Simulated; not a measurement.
Reactions of `[Cl][Hf]([Cl])([Cl])[I]`.

Program: an electronic-structure code. Geometries: PBE0-D4/def2-TZVP. ΔE: electronic, gas phase. CCSD(T)/CBS adds triple-zeta CCSD(T) − MP2 to the extrapolated MP2 energy (def2 sets, frozen cores). This one scheme is used for every species. DFT in def2-TZVPP. def2 core potentials past Kr. For Ge, Hf, I, In, Se, Te, Zr outer-core shells are correlated without core-valence functions, which leaves a few kJ/mol of doubt a bond. Scalar relativity is left out up to krypton. One conformer a species, not always the lowest.

| reaction | CCSD(T)/CBS(def2) (eV) |
| --- | --- |
| `[Cl][Hf]([Cl])([Cl])[I]` + H₂O → `[OH][Hf]([Cl])([Cl])[I]` + HCl | 0.21 |
| `[Cl][Hf]([Cl])([Cl])[I]` + `[NH2][In]([F])[F]` → `[NH2][Hf]([Cl])([Cl])[Cl]` + `[F][In]([F])[I]` | ? |
| `[Cl][Hf]([Cl])([Cl])[I]` + `[OH][GeH]([F])[GeH3]` → `[OH][Hf]([Cl])([Cl])[I]` + `[F][GeH]([Cl])[GeH3]` | -0.21 |
| `[Cl][Hf]([Cl])([Cl])[I]` + `F[SiH2]O[SiH3]` → `[SiH3][O][Hf]([Cl])([Cl])[Cl]` + `F[SiH2]I` | 0.27 |
| `[Cl][Hf]([Cl])([Cl])[I]` + `C#C` → `C#[C][Hf]([Cl])([Cl])[Cl]` + HI | ? |
| `[Cl][Hf]([Cl])([Cl])[I]` + NH₃ → `[NH2][Hf]([Cl])([Cl])[Cl]` + HI | 0.81 |
| `[Cl][Hf]([Cl])([Cl])[I]` + `C=C[SiH](O)O` → `[OH][Hf]([Cl])([Cl])[I]` + `C=C[SiH](O)Cl` | 0.21 |
| `[Cl][Hf]([Cl])([Cl])[I]` + `C[Se][Zr]([F])([F])[N](C)C` → `C[Se][Hf]([Cl])([Cl])[Cl]` + `C[N](C)[Zr]([F])([F])[I]` | -0.17 |
| `[Cl][Hf]([Cl])([Cl])[I]` + `C=CC[TeH]` → `C=CC[Te][Hf]([Cl])([Cl])[Cl]` + HI | 0.22 |
| `[Cl][Hf]([Cl])([Cl])[I]` + `F[C@H]1O[C@H]1[SiH3]` → `[F][Hf]([Cl])([Cl])[Cl]` + `[SiH3][C@H]1O[C@@H]1I` | ? |

**Question.** Fill in the missing values. (Estimate.)

**Answer.** The calculation gave: `[Cl][Hf]([Cl])([Cl])[I]` + `[NH2][In]([F])[F]` → `[NH2][Hf]([Cl])([Cl])[Cl]` + `[F][In]([F])[I]`: -0.54 eV; `[Cl][Hf]([Cl])([Cl])[I]` + `C#C` → `C#[C][Hf]([Cl])([Cl])[Cl]` + HI: +1.24 eV; `[Cl][Hf]([Cl])([Cl])[I]` + `F[C@H]1O[C@H]1[SiH3]` → `[F][Hf]([Cl])([Cl])[Cl]` + `[SiH3][C@H]1O[C@@H]1I`: -0.42 eV.

Largest T1 diagnostic: 0.016, for `[NH2][In]([F])[F]`.

Wall times of runs on species here (2 to 17 atoms): PBE0-D4/def2-TZVPP single point (26 runs), 0.2 to 67 s each on 2 to 4 threads, plus one NVIDIA H100 GPU for 4 of the runs; PBE0-D4/def2-TZVP vibrational analysis (22 runs), 0.8 s to 4.4 min each on 2 to 4 threads, plus one NVIDIA H100 GPU for 3 of the runs. They ran on various AMD EPYC, Arm Neoverse and Intel Xeon processors (where recorded). Some hosts and some GPUs were shared, and the program was a development build.
